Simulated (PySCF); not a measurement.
## [Ga(CN)4]-: computed shieldings and shifts

[Ga(CN)4]-, [C4GaN4]-.

Geometry (Å), atoms numbered from 1 in this order:
```xyz
9

Ga    0.0095   -0.0081    0.0012
C    -0.0001   -0.0084    1.9750
N    -0.0001   -0.0086    3.1364
C     1.8744   -0.0126   -0.6432
N     2.9722   -0.0128   -1.0215
C    -0.9064    1.6065   -0.6698
N    -1.4413    2.5568   -1.0694
C    -0.9170   -1.6175   -0.6682
N    -1.4586   -2.5647   -1.0662
```

Total charge -1.

GIAO calculations in PySCF 2.14 on the PBE0-D3(BJ)/def2-SVP structure: isolated species, non-relativistic, equivalent atoms averaged; basis pcSseg-1 (pcSseg-2 on Ga).

Problem. Give the isotropic shieldings (ppm) with B3LYP, PBE, PBE0.

Solution. 
```json
{"atoms": "Ga1", "environment": "Ga bonded to 4 C", "B3LYP": "1636", "PBE": "1602", "PBE0": "1656"}
{"atoms": "N3/N5/N7/N9", "environment": "nitrogen bonded to C", "B3LYP": "-86.6", "PBE": "-78.3", "PBE0": "-84.5"}
{"atoms": "C2/C4/C6/C8", "environment": "carbon bonded to Ga, N", "B3LYP": "49.3", "PBE": "54.4", "PBE0": "52.4"}
{"atoms": "HOMO–LUMO gap (eV)", "environment": "–", "B3LYP": "8.51", "PBE": "6.52", "PBE0": "8.99"}
```

Problem. And the chemical shifts, against references computed in the same way?

Solution. 
| atoms | nucleus, reference | B3LYP | PBE | PBE0 |
| --- | --- | --- | --- | --- |
| Ga1 | 71Ga, [Ga(H2O)6]3+ | 163 | 145 | 161 |
| N3/N5/N7/N9 | 15N, NH3 | 350.2 | 343.3 | 350.1 |
| C2/C4/C6/C8 | 13C, TMS | 129.9 | 125.6 | 132.0 |

Problem. Which part of the shielding of Ga1 depends on the functional?

Solution. Diamagnetic: B3LYP 2644, PBE 2645, PBE0 2644 ppm; paramagnetic: B3LYP -1008, PBE -1043, PBE0 -988 ppm. The diamagnetic part, set mainly by inner electrons, hardly moves; the paramagnetic part goes with low-lying magnetically allowed excitations and carries the spread.

Problem. What couplings does PBE/pcJ-1 (pcSseg-1 on Ga) give?

Solution. 1J(C2,N3) = -6.0, 2J(C2,C4) = 8.9 Hz (averaged over equivalent pairs; isotopes 13C, 15N).

Relativistic effects, spin–orbit coupling among them, are left out; they matter for Ga and for the light atoms bonded to it. Experimental scales use liquid or dissolved standards, which lie at an offset from isolated NH3 (liquid NH3: subtract about 20 ppm). Unscaled 15N shifts of sp2 nitrogen come out 20 to 40 ppm too high even then.

Wall time of the runs with 9 atoms in the input: B3LYP/pcSseg-1 Ga:pcSseg-2 NMR shielding, 19 s; PBE0/pcSseg-1 Ga:pcSseg-2 NMR shielding, 28 s; PBE/pcSseg-1 Ga:pcSseg-2 NMR shielding, 29 s; PBE/pcJ-1 Ga:pcSseg-1 indirect spin-spin coupling, 38 s. They ran on one thread of Intel Xeon 6975P-C. This isn't a like-for-like benchmark. The hosts were shared, so the times are rough.
